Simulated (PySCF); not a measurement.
# Cm(93+) (curium, charge +93) across methods

[He] 2s1, 2S determinant. Computed with PySCF 2.14 in an even-tempered Gaussian basis (18 s from 87 bohr⁻², ratio 2.2; 8 p from 130 bohr⁻², ratio 2.4; 5 d from 400 bohr⁻², ratio 2.4; 5 f from 600 bohr⁻², ratio 2.4; 4 g from 890 bohr⁻², ratio 2.4), with scalar relativity by spin-free X2C-1e.

| method | E (hartree) | mean ε 1s α (eV) | mean ε 1s β (eV) | mean ε 2s α (eV) | Σ⟨r²⟩ (bohr²) | ⟨S²⟩ |
| --- | --- | --- | --- | --- | --- | --- |
| LDA | -11984.48 | -142166.4 | -142107.7 | -36350.4 | 0.003504 | 0.750 |
| PBE | -11998.11 | -142300.4 | -142246.2 | -36381.3 | 0.003500 | 0.750 |
| UHF | -11994.74435 | -143161.5 | -143034.2 | -36561.2 | 0.003500 | 0.750 |
| r2SCANh | -11996.71 | -142461.3 | -142397.7 | -36409.7 | 0.003501 | 0.750 |
| r2SCAN | -11996.92 | -142383.5 | -142326.9 | -36392.8 | 0.003501 | 0.750 |
| PBE0 | -11997.28 | -142515.8 | -142443.4 | -36426.4 | 0.003500 | 0.750 |

Question: Estimate the same row for TPSSh.

Answer: E (hartree) = -11997.45; mean ε 1s α (eV) = -142427.4; mean ε 1s β (eV) = -142364.0; mean ε 2s α (eV) = -36405.6; Σ⟨r²⟩ (bohr²) = 0.003500; ⟨S²⟩ = 0.750.
